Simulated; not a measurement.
Ideal-gas functions of `[NH2][Sn][O][SiH3]` at 600 K and 1 bar, from a frequency run at PBE0-D4/def2-TZVP.

Molar mass 181.84 g/mol, point group Cs (symmetry number 1), electronic degeneracy 1, moments of inertia 72.87, 330.149, 397.129 u Å². Harmonic wavenumbers (cm⁻¹, unscaled): 32, 70, 106, 197, 364, 413, 433, 607, 634, 725, 744, 954, 956, 992, 1002, 1540, 2165, 2203, 2208, 3568, 3685.

Use S(trans) = R[1.5 ln M + 2.5 ln T − 1.1517]; rotational temperatures θ = 24.2544 K / I; S(rot) = R[ln(√π/σ · √(T³/θAθBθC)) + 1.5]; for each mode x = 1.438777 ν̃/T, S = R[x/(eˣ − 1) − ln(1 − e⁻ˣ)] and H = RT x/(eˣ − 1); 1 cm⁻¹ = 0.0119627 kJ/mol; R = 8.31446 J/(mol·K).

**Question.** By hand: the entropy, in J/(mol·K).

**Answer.** Translation 188.3. Rotation: θ = 0.3328, 0.0735, 0.0611 K, giving 124.1. Vibration, mode by mode: 29.66, 23.16, 19.73, 14.63, 9.70, 8.73, 8.37, 5.89, 5.59, 4.69, 4.52, 3.04, 3.03, 2.83, 2.78, 0.99, 0.29, 0.27, 0.26, 0.02, 0.01, in all 148.2. Electronic 0.0. Sum 460.6 J/(mol·K).

**Question.** By hand: H − E and G − E in kJ/mol, counted from the electronic energy.

**Answer.** Zero-point energy ½ × 23598 × 0.0119627 = 141.1; thermal vibration 40.4; translation, rotation and pV give 4 RT = 20.0. H − E = 201.5 kJ/mol, and G − E = 201.5 − 600 × 460.6/1000 = -74.9 kJ/mol.

Vibration gives 32 % of the entropy, 72.6 J/(mol·K) of it from the modes under 150 cm⁻¹: soft modes count most, and the harmonic formula is weakest for them. The sum counts one conformer and one mirror image; others add a mixing term.

Wall times of runs on this molecule (9 atoms): PBE0-D4/def2-TZVP relaxation, 60 s; PBE0-D4/def2-TZVP vibrational analysis, 1.8 min. They ran on 4 threads of Arm Neoverse V2. The hosts were shared, and the program was a development build.
